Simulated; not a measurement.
Correlation energies from several functionals, in hartree. Species: Pt48+ [Ar] 3d10 4s2; Bk4+ [Rn] 5f7; Kr [Kr]; Si2+ [Ne] 3s2; S+ [Ne] 3s2 3p3. All-electron calculation, non-relativistic Kohn-Sham, exchange-only PBE, spin-polarised, spherical densities, point nucleus. Program: a radial shooting solver on a logarithmic mesh with Libxc functionals. Every spin shell is full or empty, so the densities are truly spherical. Functionals are evaluated on that one density, not self-consistently.

\begin{tabular}{lrrrrr}
functional & Pt48+ & Bk4+ & Kr & Si2+ & S+ \\ \hline
PW92 & -3.8427 & -10.083 & -3.2665 & -0.96720 & -1.1559 \\
VWN5 & -3.8551 & -10.123 & -3.2811 & -0.97183 & -1.1619 \\
PZ & -3.8562 & -10.087 & -3.2647 & -0.96497 & -1.1504 \\
Wigner & -1.6695 & -4.9883 & -1.9075 & -0.62320 & -0.69780 \\
PBEsol & -1.9973 & -6.6968 & -2.0113 & -0.51280 & -0.63431 \\
LYP & -1.7041 & -5.1593 & -1.7484 & -0.49747 & -0.58823 \\
PW91 & -1.9799 & -6.4359 & -1.9086 & -0.47897 & -0.59494 \\
AM05 & -3.5688 & -9.5428 & -3.0183 & -0.87080 & -1.0470 \\
OP (B88) & -1.6714 & -5.0852 & -1.6873 & -0.47852 & -0.56262 \\
revTPSS & -1.7442 & -6.0443 & -1.7920 & -0.44925 & -0.56017 \\
SCAN & -1.7533 & -6.0549 & -1.7581 & -0.43752 & -0.53906 \\
B95 & -2.5267 & -7.5363 & -2.1093 & -0.51672 & -0.62881 \\
\end{tabular}

Run times: 5 timed runs behind this took 0.13 to 0.34 s of wall time each (median 0.15 s), on one thread (processor not recorded).
